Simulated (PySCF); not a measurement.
**Vertical ionisation of several complexes**

Computed with PySCF 2.14.0, B3LYP, def2-SVP on the ligands and scalar-relativistic core potentials on the metal (def2; Stuttgart 1997 for actinides; CRENBL for Ra), no spin-orbit coupling, vacuum. One electron is taken off at the relaxed geometry; the lower of the one or two spin states computed is given. Charges are Mulliken's.

The compounds:

```csv
compound,state,point group,M–first ligand (Å)
[PbCl3]−,singlet,C3v,2.619
[Tl(NC)2]−,singlet,C2v,2.431
[WO2F2]−,doublet,C2v,1.745
[WO3(OH)]−,singlet,Cs,1.759
```

Problem. Order them by vertical ionisation energy, lowest first.
A. [Tl(NC)2]−
B. [WO2F2]−
C. [PbCl3]−
D. [WO3(OH)]−

Solution. B (2.60 eV), C (4.51 eV), A (4.63 eV), D (4.86 eV).

Problem. What are the other results?

Solution. 
```
  compound  ionisation energy (eV)  −ε(HOMO) (eV)  state after  change of charge on M (e)  spin on M after (e)
  [PbCl3]−                    4.51           2.39      doublet                       0.25                 0.11
[Tl(NC)2]−                    4.63           2.65      doublet                       0.34                 0.17
  [WO2F2]−                    2.60           0.06      singlet                       0.50                 0.00
[WO3(OH)]−                    4.86           2.43      doublet                       0.28                -0.26
```

One start shape was tried for each compound. Distances are means of the shortest metal–ligand contacts. Open shells may have lower solutions than those found. Ligands: NC cyanide bound by N. Where the spin on M lies well between 0 and 1 the hole is shared, which such functionals overdo.

Cost: 12 timed runs behind this (inputs of 4 to 6 atoms) took 0.8 to 34 s of wall time each (median 7.2 s), on 2 threads of Arm Neoverse V1 or Arm Neoverse V2. The hosts were shared, so the times are rough.
